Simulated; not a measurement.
Ra I, configuration [Rn] 7s2 (the NIST ground configuration). Calculated with a radial shooting solver on a logarithmic mesh with Libxc functionals: scalar-relativistic Kohn-Sham, PBEsol, spin-polarised, spherical densities, point nucleus.

Unscreened Slater integrals over Kohn-Sham orbitals (hartree). They are taken over the spin-up orbitals.

integral,value
"F0(7s,7s)",0.19149
"F0(7s,6p)",0.23657
"G1(7s,6p)",0.022492
"F0(7s,6s)",0.24178
"G0(7s,6s)",0.0088659
"F0(7s,5d)",0.24993
"G2(7s,5d)",0.0078318
"F0(6p,6p)",0.43007
"F2(6p,6p)",0.23400
"F0(6p,6s)",0.47286
"G1(6p,6s)",0.29308
"F0(6p,5d)",0.52797
"F2(6p,5d)",0.17198
"G1(6p,5d)",0.054638
"G3(6p,5d)",0.050481
"F0(6s,6s)",0.53764
"F0(6s,5d)",0.63430
"G2(6s,5d)",0.11599
"F0(5d,5d)",0.90339
"F2(5d,5d)",0.47836
"F4(5d,5d)",0.32417

Run time: the run behind this took 0.47 s on one thread of Arm Neoverse N1. The host was shared with other jobs.
